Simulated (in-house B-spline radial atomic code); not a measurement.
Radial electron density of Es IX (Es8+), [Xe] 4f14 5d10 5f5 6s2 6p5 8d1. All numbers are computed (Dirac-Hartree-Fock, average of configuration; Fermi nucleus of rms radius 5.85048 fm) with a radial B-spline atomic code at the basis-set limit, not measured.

Columns: r (bohr), 4πr²n(r) (electrons per bohr), bar.

```
0.000202    3.914 #
0.000257    5.604 #
0.000327    7.924 ##
0.000417    11.11 ###
0.000531     15.4 ###
0.000676    21.11 #####
0.000861    28.66 #######
  0.0011    38.58 #########
  0.0014    50.94 ############
 0.00178    66.05 ###############
 0.00226    83.71 ###################
 0.00288    103.7 ########################
 0.00367    124.2 ############################
 0.00467    142.6 ################################
 0.00594    155.8 ###################################
 0.00757    160.8 #####################################
 0.00963    156.6 ####################################
  0.0123    146.5 #################################
  0.0156    139.3 ################################
  0.0199    144.9 #################################
  0.0253    165.8 ######################################
  0.0322    189.3 ###########################################
   0.041    193.6 ############################################
  0.0523    173.6 #######################################
  0.0665    158.8 ####################################
  0.0847    175.7 ########################################
   0.108    192.9 ############################################
   0.137    164.1 #####################################
   0.175    125.4 #############################
   0.223    135.2 ###############################
   0.283    139.9 ################################
   0.361    93.69 #####################
   0.459    55.77 #############
   0.585    48.93 ###########
   0.745    38.87 #########
   0.948     24.1 #####
    1.21    14.43 ###
    1.54    7.024 ##
    1.96    1.976 
    2.49   0.4174 
    3.17  0.07507 
    4.04  0.08483 
    5.14   0.3515 
    6.55    0.156 
    8.34  0.01319 
    10.6 0.0001909 
    13.5 3.092e-07 
    17.2 3.704e-11
```

On this grid the curve has 5 maxima, near 0.00757, 0.041, 0.108, 0.283, 5.14 bohr.

The 8d3/2 radial function P(r) = rR(r), positive near the nucleus, with its small component Q(r) (sign convention: Q ≈ (P' + κP/r)/2c):

```json
{"r (bohr)": "0.00467", "P": "0.0006309", "Q": "0.001372"}
{"r (bohr)": "0.00757", "P": "0.001923", "Q": "0.00301"}
{"r (bohr)": "0.0123", "P": "0.005843", "Q": "0.006164"}
{"r (bohr)": "0.0199", "P": "0.01663", "Q": "0.01114"}
{"r (bohr)": "0.0322", "P": "0.04171", "Q": "0.01644"}
{"r (bohr)": "0.0523", "P": "0.08215", "Q": "0.01661"}
{"r (bohr)": "0.0847", "P": "0.09625", "Q": "0.005539"}
{"r (bohr)": "0.137", "P": "-0.001347", "Q": "-0.008772"}
{"r (bohr)": "0.223", "P": "-0.136", "Q": "-0.005587"}
{"r (bohr)": "0.361", "P": "0.01237", "Q": "0.006404"}
{"r (bohr)": "0.585", "P": "0.201", "Q": "0.001677"}
{"r (bohr)": "0.948", "P": "-0.1424", "Q": "-0.004712"}
{"r (bohr)": "1.54", "P": "-0.2107", "Q": "0.001337"}
{"r (bohr)": "2.49", "P": "0.4022", "Q": "0.001781"}
{"r (bohr)": "4.04", "P": "-0.3151", "Q": "-0.00251"}
{"r (bohr)": "6.55", "P": "-0.3843", "Q": "0.0003258"}
{"r (bohr)": "10.6", "P": "-0.01271", "Q": "3.938e-05"}
```

Timing: the run behind this took 2 s of wall time on one thread (processor not recorded).
